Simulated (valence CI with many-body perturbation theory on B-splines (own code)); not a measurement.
## Sg XXXVI: E2, M1 decay

Level of theory: valence CI with perturbative core correlation (CI+MBPT): three valence electrons over a frozen Dirac-Fock core [Xe] 4f14, a basis of 9 s, 9 p, 10 d, 8 f, 5 g, 3 h, 1 i functions for each j, with the one-electron correlation potential Σ1, the two-electron term Σ2, the three-electron term Σ3, Breit, model QED; selected CI, second order for the rest (own B-spline code, finite nucleus).

The last digits are not significant, and no measured levels were compared; by estimate large intervals hold to a few tenths of a per cent, small ones and those within an open d or f shell to about a per cent. Only levels of the ground parity were solved; by the run's estimate the other parity begins above the list, which can be wrong where configurations are misplaced.

Lines 1 to 50 of 52 in falling wavelength, among levels below 95.074 eV, chosen from the decays that carry over 1 % of a level's rate. Wavelengths and rates use the calculated energies. Electric multipoles are in the length gauge, E1 and E2 with the static RPA response of the core. Weak lines are less certain than strong ones. Lines between different terms over intervals too small for the method are left out, as are lines whose strength nearly cancels. The highest levels of a list are the least certain.

Levels are named by their leading jj configuration (3d3/2^4 stands for four electrons in 3d with j = 3/2), which in mixed levels can hold well under half, so a name can repeat and another be missing. Letters in brackets count levels of one name in rising energy.

```tsv
λ vac (Å)	Upper	Lower	Type	A (s⁻¹)	Branch %
3926	(5d3/2^2 5d5/2) J=9/2	(5d3/2^2 5d5/2) J=5/2 [a]	E2	1.06e-04	100.0
3918	(5d3/2^2 5d5/2) J=7/2	(5d3/2^2 5d5/2) J=5/2 [a]	M1	1.78e+02	27.4
1473	(5d3/2^2 5d5/2) J=5/2 [b]	(5d3/2^2 5d5/2) J=3/2	M1	6.75e+02	3.8
1244	(5d3/2^2 5d5/2) J=5/2 [b]	(5d3/2^2 5d5/2) J=5/2 [a]	M1	2.49e+02	1.4
581.4	(5d5/2^3) J=3/2	(5d3/2 5d5/2^2) J=3/2 [b]	M1	1.24e+04	2.8
580.5	(5d3/2 5d5/2^2) J=3/2 [a]	(5d3/2^2 5d5/2) J=5/2 [b]	M1	1.04e+04	2.6
554.0	(5d3/2 5d5/2^2) J=5/2 [a]	(5d3/2^2 5d5/2) J=5/2 [b]	M1	5.31e+04	23.2
509.9	(5d5/2^3) J=5/2	(5d3/2 5d5/2^2) J=3/2 [b]	M1	2.93e+04	5.9
490.6	(5d3/2 5d5/2^2) J=5/2 [b]	(5d3/2^2 5d5/2) J=5/2 [b]	M1	6.15e+04	46.3
489.6	(5d3/2 5d5/2^2) J=7/2 [b]	(5d3/2^2 5d5/2) J=5/2 [b]	M1	1.74e+04	16.4
486.6	(5d3/2 5d5/2^2) J=7/2 [a]	(5d3/2^2 5d5/2) J=7/2	M1	6.82e+04	18.8
480.2	(5d5/2^3) J=9/2	(5d3/2 5d5/2^2) J=11/2	M1	1.51e+04	3.6
476.5	(5d3/2^2 5d5/2) J=5/2 [a]	(5d3/2^3) J=3/2	M1	2.07e+05	100.0
458.3	(5d3/2 5d5/2^2) J=9/2	(5d3/2^2 5d5/2) J=7/2	M1	7.77e+04	36.5
458.2	(5d3/2 5d5/2^2) J=9/2	(5d3/2^2 5d5/2) J=9/2	M1	1.35e+05	63.2
456.4	(5d5/2^3) J=3/2	(5d3/2 5d5/2^2) J=5/2 [b]	M1	1.61e+04	3.7
449.7	(5d3/2^2 5d5/2) J=3/2	(5d3/2^3) J=3/2	M1	1.61e+05	99.8
440.4	(5d3/2 5d5/2^2) J=3/2 [a]	(5d3/2^2 5d5/2) J=1/2	M1	4.28e+04	10.5
433.5	(5d5/2^3) J=9/2	(5d3/2 5d5/2^2) J=9/2	M1	1.64e+05	39.4
432.9	(5d3/2 5d5/2^2) J=7/2 [a]	(5d3/2^2 5d5/2) J=5/2 [a]	M1	2.93e+05	80.9
427.3	(5d3/2 5d5/2^2) J=1/2	(5d3/2^2 5d5/2) J=1/2	M1	2.53e+05	93.0
424.9	(5d3/2^2 5d5/2) J=7/2	(5d3/2^3) J=3/2	E2	4.69e+02	72.6
424.8	(5d3/2 5d5/2^2) J=5/2 [a]	(5d3/2^2 5d5/2) J=7/2	M1	7.63e+03	3.3
424.7	(5d3/2^2 5d5/2) J=1/2	(5d3/2^3) J=3/2	M1	6.01e+04	97.8
424.7	(5d3/2^2 5d5/2) J=1/2	(5d3/2^3) J=3/2	E2	1.32e+03	2.2
416.4	(5d3/2 5d5/2^2) J=3/2 [a]	(5d3/2^2 5d5/2) J=3/2	M1	2.46e+05	60.6
415.5	(5d3/2 5d5/2^2) J=11/2	(5d3/2^2 5d5/2) J=9/2	M1	8.28e+04	99.4
412.4	(5d5/2^3) J=3/2	(5d3/2 5d5/2^2) J=5/2 [a]	M1	1.36e+05	31.3
411.8	(5d5/2^3) J=5/2	(5d3/2 5d5/2^2) J=7/2 [b]	M1	4.63e+04	9.2
411.1	(5d5/2^3) J=5/2	(5d3/2 5d5/2^2) J=5/2 [b]	M1	7.10e+04	14.2
410.8	(5d5/2^3) J=9/2	(5d3/2 5d5/2^2) J=7/2 [a]	M1	2.33e+05	55.8
410.3	(5d5/2^3) J=3/2	(5d3/2 5d5/2^2) J=1/2	M1	1.06e+05	24.3
404.7	(5d3/2 5d5/2^2) J=1/2	(5d3/2^2 5d5/2) J=3/2	M1	1.64e+04	6.0
402.6	(5d3/2 5d5/2^2) J=5/2 [a]	(5d3/2^2 5d5/2) J=3/2	M1	1.44e+05	62.9
398.9	(5d5/2^3) J=3/2	(5d3/2 5d5/2^2) J=3/2 [a]	M1	1.61e+05	36.9
398.5	(5d3/2 5d5/2^2) J=3/2 [b]	(5d3/2^2 5d5/2) J=5/2 [b]	M1	1.29e+05	66.6
395.8	(5d3/2 5d5/2^2) J=3/2 [a]	(5d3/2^2 5d5/2) J=5/2 [a]	M1	1.05e+05	25.9
386.5	(5d3/2 5d5/2^2) J=5/2 [b]	(5d3/2^2 5d5/2) J=7/2	M1	6.35e+04	47.7
385.9	(5d3/2 5d5/2^2) J=7/2 [b]	(5d3/2^2 5d5/2) J=7/2	M1	4.53e+04	42.6
385.8	(5d3/2 5d5/2^2) J=7/2 [b]	(5d3/2^2 5d5/2) J=9/2	M1	3.51e+04	33.0
383.3	(5d3/2 5d5/2^2) J=5/2 [a]	(5d3/2^2 5d5/2) J=5/2 [a]	M1	2.28e+04	10.0
375.1	(5d5/2^3) J=5/2	(5d3/2 5d5/2^2) J=5/2 [a]	M1	1.32e+05	26.3
363.9	(5d5/2^3) J=5/2	(5d3/2 5d5/2^2) J=3/2 [a]	M1	1.43e+05	28.5
351.8	(5d3/2 5d5/2^2) J=5/2 [b]	(5d3/2^2 5d5/2) J=5/2 [a]	M1	6.11e+03	4.6
351.3	(5d3/2 5d5/2^2) J=7/2 [b]	(5d3/2^2 5d5/2) J=5/2 [a]	M1	6.11e+03	5.8
344.5	(5d3/2^2 5d5/2) J=5/2 [b]	(5d3/2^3) J=3/2	M1	1.58e+04	89.7
344.5	(5d3/2^2 5d5/2) J=5/2 [b]	(5d3/2^3) J=3/2	E2	7.10e+02	4.0
337.3	(5d5/2^3) J=5/2	(5d3/2 5d5/2^2) J=7/2 [a]	M1	7.54e+04	15.0
327.1	(5d3/2 5d5/2^2) J=3/2 [b]	(5d3/2^2 5d5/2) J=1/2	M1	3.04e+03	1.6
327.0	(5d3/2 5d5/2^2) J=3/2 [b]	(5d3/2^2 5d5/2) J=7/2	E2	2.17e+03	1.1
```

Cost: the calculation behind this took 79 s of wall time on one thread of Arm Neoverse V1. The host was shared, so the time is rough.
